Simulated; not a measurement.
Results of a calculation; reference values are marked as such.
Radius at which the density falls to 0.001 e/bohr^3 (bohr) across the periodic table, ions of charge +1 in their NIST ground configurations, period by period with the f blocks last; some elements are not shown. Code: a radial shooting solver on a logarithmic mesh with Libxc functionals. Model: scalar-relativistic Kohn-Sham, BLYP, spin-polarised, spherical densities, finite nucleus; open shells are filled with parallel spins first (spin-orbit coupling, left out, can overturn this in heavy ions); Fermi nuclear charge, rms radius of each element as measured or else 0.836 A^(1/3) + 0.57 fm.

Li 1.86  Be 3.42  B 3.34  C 3.18  N 3.01  O 2.85  F 2.75  Ne 2.64
Mg 3.78  Al 3.89  Si 3.93  P 3.82  S 3.68  Cl 3.57  Ar 3.45
K 3.33  Ca 4.28  Sc 4.24  Ti 4.16  V 3.63  Cr 3.56  Mn 3.90  Fe 3.84  Co 3.45  Ni 3.39  Cu 3.34  Zn 3.62  Ga 3.75  Ge 3.93  As 3.94  Se 3.88  Br 3.83  Kr 3.75
Rb 3.65  Sr 4.46  Zr 4.45  Nb 4.05  Mo 3.96  Tc 4.17  Ru 3.84  Rh 3.76  Pd 3.69  Ag 3.61  Cd 3.86  In 4.00  Sn 4.22  Sb 4.27  Te 4.23  I 4.20  Xe 4.13
Cs 4.05  Ba 4.72  Lu 4.62  Hf 4.58  Ta 4.35  W 4.27  Re 4.19  Os 4.14  Ir 4.08  Pt 3.87  Au 3.80  Hg 3.90  Tl 3.97  Pb 4.23  Bi 4.34  Po 4.34  At 4.33  Rn 4.29
Fr 4.22  Ra 4.78  Lr 4.56  Rf 4.56  Db 4.52  Sg 4.45  Bh 4.38  Hs 4.31
La 4.42  Ce 4.38  Pr 4.62  Nd 4.59  Pm 4.55  Sm 4.52  Eu 4.48  Gd 4.56  Tb 4.44  Dy 4.42  Ho 4.39  Er 4.37  Tm 4.35  Yb 4.32
Ac 5.14  Th 5.10  Pa 5.03  U 4.98  Np 4.72  Pu 4.55  Am 4.50  Cm 4.81  Bk 4.44  Cf 4.41  Es 4.38  Fm 4.34  Md 4.31  No 4.29

Cost: 104 timed runs behind this needed 0.17 to 5.2 s of wall time each (median 0.32 s), on one thread (processor not recorded).
